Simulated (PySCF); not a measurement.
A GIAO shielding run with PySCF 2.14.0 with density-fitted response routines (density fitting, non-relativistic, gas phase) on SMILES C=C[N+]1=CNC=C1, [C5H7N2]+:

```
$ OMP_NUM_THREADS=1 python probes_run.py task.json out

{"job": {"kind": "nmr", "xc": "PBE0", "basis": "pcSseg-1"}, "charge": 1, "multiplicity": 1}
C     -2.427431     0.500105     0.063987
C     -1.482210    -0.291428    -0.413792
N     -0.107222    -0.164825    -0.140935
C      0.848312    -1.002039    -0.650801
C      2.054809    -0.585638    -0.179480
N      1.813590     0.497072     0.608669
C      0.505088     0.739786     0.623333
H     -2.240793     1.333000     0.719094
H     -3.455487     0.326835    -0.199312
H     -1.703204    -1.120390    -1.069995
H      0.610350    -1.819959    -1.300802
H      3.036244    -0.979151    -0.349987
H      2.515945     1.030985     1.103865
H      0.031332     1.535175     1.163991
```

Hardware: 1 thread of an Intel Xeon Platinum 8175M, shared host. The job also computes population analyses, field gradients, ring-centre shieldings.

Q: How large is the calculation?

A: 50 electrons, 154 basis functions and 785 auxiliary functions.

Q: How long does it take, and how much memory does it need?

A: 30 s of wall time, with 14 SCF cycles and 5 response iterations; peak memory 0.72 GiB. Times on a shared host scatter by some tens of per cent.
